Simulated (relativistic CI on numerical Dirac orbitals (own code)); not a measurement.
Electric-dipole transitions in Rf LVIII

Computed by Dirac-Coulomb-Breit CI, separate exchange-only KLI orbitals for each configuration, a model potential for QED, unscaled Slater integrals (own radial code, finite nucleus).

Configuration list (outside the closed core [Ar] 3d10): 4s2.4p6.4d10.4f, 4s2.4p6.4d9.4f2, 4s2.4p5.4d10.4f2, 4s2.4p6.4d10.5s, 4s2.4p6.4d10.5p, 4s.4p6.4d10.4f2, 4s2.4p6.4d9.4f.5s, 4s2.4p6.4d10.5d, 4s2.4p6.4d9.4f.5p, 4s2.4p6.4d10.5f, 4s2.4p6.4d10.5g, 4s2.4p5.4d10.4f.5s, 4s2.4p6.4d10.6s, 4s2.4p6.4d9.4f.5f, 4s2.4p6.4d10.6p, 4s2.4p6.4d10.6d, 4s2.4p6.4d10.6f, 4s.4p6.4d10.5s2, 4s2.4p6.4d10.7s, 4s2.4p6.4d10.7p, 4s.4p6.4d10.4f.5p, 4s.4p6.4d10.5s.5d, 4s2.4p6.4d10.8s, 4p6.4d10.4f3, 4p6.4d9.4f4, 4p5.4d10.4f4, 4p6.4d9.4f3.5s. Double excitations out of closed p, d and f shells are left out; levels of such configurations are missing from the list, as are those of other unlisted configurations, and high levels can miss mixing partners. These lack a partner that the ground configuration has and come out too high: 4s2.4p6.4d9.4f.5p, 4s2.4p5.4d10.4f.5s, 4s2.4p6.4d9.4f.5f.

```csv
λ vac (nm),Lower,Upper,A (s⁻¹),log gf,S velocity/length
0.81884,4s2.4p6.4d10.4f 2F°_5/2 [1],4s2.4p6.4d10.5g 2G_7/2 [354],8.61e+13,0.84,0.90
0.83353,4s2.4p6.4d10.4f 2F°_7/2 [2],4s2.4p6.4d10.5g 2G_9/2 [355],9.09e+13,0.98,0.90
0.84607,4s2.4p6.4d10.4f 2F°_7/2 [2],4s2.4p5.4d10.4f.5s 2F_7/2 [348],1.33e+13,0.06,0.91
0.84683,4s2.4p6.4d10.4f 2F°_7/2 [2],4s2.4p5.4d10.4f.5s 2D_5/2 [346],1.84e+13,0.07,0.92
0.84858,4s2.4p6.4d10.4f 2F°_5/2 [1],4s2.4p5.4d10.4f.5s 2F_5/2 [322],1.71e+13,0.04,0.91
0.85081,4s2.4p6.4d10.4f 2F°_5/2 [1],4s2.4p5.4d10.4f.5s 2G_7/2 [319],1.49e+13,0.11,0.93
0.91502,4s2.4p6.4d10.4f 2F°_5/2 [1],4s2.4p6.4d9.4f.5p 2F_5/2 [256],1.35e+13,0.01,1.00
0.91505,4s2.4p6.4d10.4f 2F°_7/2 [2],4s2.4p6.4d9.4f.5p 2F_7/2 [287],1.05e+13,0.02,1.00
0.91775,4s2.4p6.4d10.4f 2F°_5/2 [1],4s2.4p6.4d9.4f.5p 2G_7/2 [250],1.16e+13,0.07,1.00
0.91916,4s2.4p6.4d10.4f 2F°_7/2 [2],4s2.4p6.4d9.4f.5p 2G_9/2 [282],1.25e+13,0.20,1.00
1.0038,4s2.4p6.4d10.4f 2F°_7/2 [2],4s2.4p6.4d9.4f.5p 2F_7/2 [235],1.27e+13,0.19,0.93
1.0097,4s2.4p6.4d10.4f 2F°_7/2 [2],4s2.4p6.4d9.4f.5p 2G_9/2 [231],7.42e+12,0.05,0.94
1.0109,4s2.4p6.4d10.4f 2F°_5/2 [1],4s2.4p6.4d9.4f.5p 2G_7/2 [223],9.44e+12,0.06,0.94
2.4106,4s2.4p6.4d10.4f 2F°_5/2 [1],4s2.4p6.4d9.4f2 2F_5/2 [96],2.31e+12,0.08,0.72
2.4201,4s2.4p6.4d10.4f 2F°_5/2 [1],4s2.4p6.4d9.4f2 2F_5/2 [94],1.18e+13,0.79,0.71
2.4325,4s2.4p6.4d10.4f 2F°_7/2 [2],4s2.4p6.4d9.4f2 2D_5/2 [108],1.25e+13,0.82,0.70
2.4354,4s2.4p6.4d10.4f 2F°_5/2 [1],4s2.4p6.4d9.4f2 2D_3/2 [93],1.17e+13,0.62,0.70
2.4417,4s2.4p6.4d10.4f 2F°_7/2 [2],4s2.4p6.4d9.4f2 2F_7/2 [107],1.32e+13,0.97,0.71
2.4831,4s2.4p6.4d10.4f 2F°_7/2 [2],4s2.4p6.4d9.4f2 2G_9/2 [104],8.75e+12,0.91,0.71
2.5420,4s2.4p6.4d10.4f 2F°_5/2 [1],4s2.4p6.4d9.4f2 2G_7/2 [80],4.12e+12,0.50,0.71
2.5558,4s2.4p6.4d10.4f 2F°_5/2 [1],4s2.4p6.4d9.4f2 4G_7/2 [77],2.19e+12,0.23,0.71
2.8942,4s2.4p6.4d9.4f2 2L_17/2 [23],4s2.4p5.4d10.4f2 2K°_15/2 [128],2.72e+12,0.74,0.88
2.8993,4s2.4p6.4d9.4f2 2K_13/2 [6],4s2.4p5.4d10.4f2 2I°_11/2 [114],2.81e+12,0.63,0.88
2.9018,4s2.4p6.4d9.4f2 4K_15/2 [16],4s2.4p5.4d10.4f2 4I°_13/2 [123],2.75e+12,0.69,0.88
2.9083,4s2.4p6.4d9.4f2 4I_11/2 [9],4s2.4p5.4d10.4f2 4H°_9/2 [116],2.04e+12,0.41,0.88
2.9093,4s2.4p6.4d9.4f2 4H_13/2 [21],4s2.4p5.4d10.4f2 4G°_11/2 [125],2.52e+12,0.58,0.89
2.9169,4s2.4p6.4d9.4f2 2H_9/2 [13],4s2.4p5.4d10.4f2 2G°_7/2 [119],2.55e+12,0.41,0.89
2.9921,4s2.4p6.4d10.4f 2F°_5/2 [1],4s2.4p6.4d9.4f2 2G_7/2 [50],1.80e+12,0.29,0.67
3.0371,4s2.4p6.4d10.4f 2F°_7/2 [2],4s2.4p6.4d9.4f2 4F_7/2 [62],1.25e+12,0.14,0.66
3.0661,4s2.4p6.4d10.4f 2F°_7/2 [2],4s2.4p6.4d9.4f2 2H_9/2 [61],7.98e+11,0.05,0.66
```

Terms are leading LS components. Brackets give the number of a level in order of energy, since labels repeat. The list gives strong lines, with weight on those to low levels, among the lowest 400 of 3043 levels, so that lines to higher ones, which can be the strongest, are missing. Levels whose partners in the same complex of configurations lie outside the list can be far off, and so can their lines. Rates are taken at the computed energies, electric ones in the length gauge. A velocity-to-length ratio far from 1 marks an uncertain rate.

At this charge energies of transitions that change n are usually good to better than 1 %, and those within a shell (Δn = 0) to a few per cent.

LS names give the leading component of a level, which can be under half, so a name can repeat, a term be missing and a line seem to break the LS rules.

The calculation behind this needed 6.1 s of wall time on one thread of Arm Neoverse N1. The host was shared with other jobs, which can slow a run.
